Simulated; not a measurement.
`[OH][SnH]([Cl])[Cl]` + `CO[SiH](F)O[SiH2]Cl` → `C[O][SnH]([Cl])[Cl]` + `O[SiH](F)O[SiH2]Cl`  (redistribution)

Calculated with an electronic-structure code (gas phase, PBE0-D4/def2-TZVP geometries, no zero-point term in ΔE). CCSD(T)/CBS is the MP2 limit (def2-TZVPP, def2-QZVPP) plus CCSD(T) − MP2 in def2-TZVPP, frozen cores. Functionals use def2-TZVPP. B3LYP here is the variant with VWN-RPA as its local correlation; programs differ in this. def2 core potentials past Kr. For Sn outer-core shells are correlated without core-valence functions, which leaves a few kJ/mol of doubt a bond. Each species was taken in one conformer, which may not be the lowest.

```json
{"level": "PBE-D4", "ΔE (kJ/mol)": "-4.5", "difference from CCSD(T)/CBS": "1.2"}
{"level": "ωB97X-V", "ΔE (kJ/mol)": "-3.3", "difference from CCSD(T)/CBS": "2.4"}
{"level": "ωB97M-V", "ΔE (kJ/mol)": "-3.6", "difference from CCSD(T)/CBS": "2.1"}
{"level": "B2PLYP", "ΔE (kJ/mol)": "-3.3", "difference from CCSD(T)/CBS": "2.4"}
{"level": "PBE", "ΔE (kJ/mol)": "-3.9", "difference from CCSD(T)/CBS": "1.8"}
{"level": "PBE0", "ΔE (kJ/mol)": "-2.8", "difference from CCSD(T)/CBS": "2.9"}
{"level": "B3LYP", "ΔE (kJ/mol)": "-1.8", "difference from CCSD(T)/CBS": "3.9"}
{"level": "HF/def2-TZVPP", "ΔE (kJ/mol)": "1.2", "difference from CCSD(T)/CBS": "6.9"}
{"level": "SCS-MP2/def2-TZVPP", "ΔE (kJ/mol)": "-4.2", "difference from CCSD(T)/CBS": "1.5"}
{"level": "CCSD/def2-TZVPP", "ΔE (kJ/mol)": "-3.3", "difference from CCSD(T)/CBS": "2.4"}
{"level": "CCSD(T)/def2-TZVPP", "ΔE (kJ/mol)": "-4.5", "difference from CCSD(T)/CBS": "1.2"}
{"level": "HF/def2-QZVPP", "ΔE (kJ/mol)": "1.5", "difference from CCSD(T)/CBS": "7.2"}
{"level": "MP2/def2-QZVPP", "ΔE (kJ/mol)": "-6.3", "difference from CCSD(T)/CBS": "-0.6"}
{"level": "HF/CBS(def2)", "ΔE (kJ/mol)": "1.6", "difference from CCSD(T)/CBS": "7.3"}
{"level": "MP2/CBS(def2)", "ΔE (kJ/mol)": "-7.0", "difference from CCSD(T)/CBS": "-1.3"}
{"level": "CCSD/CBS(def2)", "ΔE (kJ/mol)": "-4.5", "difference from CCSD(T)/CBS": "1.2"}
{"level": "CCSD(T)/CBS", "ΔE (kJ/mol)": "-5.7", "difference from CCSD(T)/CBS": "0"}
```

Largest T1 diagnostic among the species: 0.013.

In def2-TZVPP, CCSD(T) changes the Hartree–Fock value by −5.7 kJ/mol (the triples alone add −1.2 kJ/mol) and MP2 changes it by −7.0 kJ/mol.

CCSD(T)/CBS has its own doubt, a few kJ/mol and more with outer-core shells, so smaller differences from it don't rank the levels.

Wall times of runs on species here (6 to 13 atoms): PBE-D4/def2-TZVPP single point (4 runs), 1.1 to 4.8 s each on 2 to 4 threads, plus one NVIDIA H100 GPU for one of the runs; CCSD(T)/def2-QZVPP single point, 8.5 s on one NVIDIA H100 GPU, with 2 threads; B97M-V/def2-TZVPP single point (3 runs), 2.8 to 13 s each on 2 to 4 threads; PBE0-D4/def2-TZVP vibrational analysis (2 runs), 67 s to 3.1 min each on 4 threads. They ran on various AMD EPYC and Arm Neoverse processors (where recorded). Some hosts and some GPUs were shared, so the times are rough. The program was a development build.
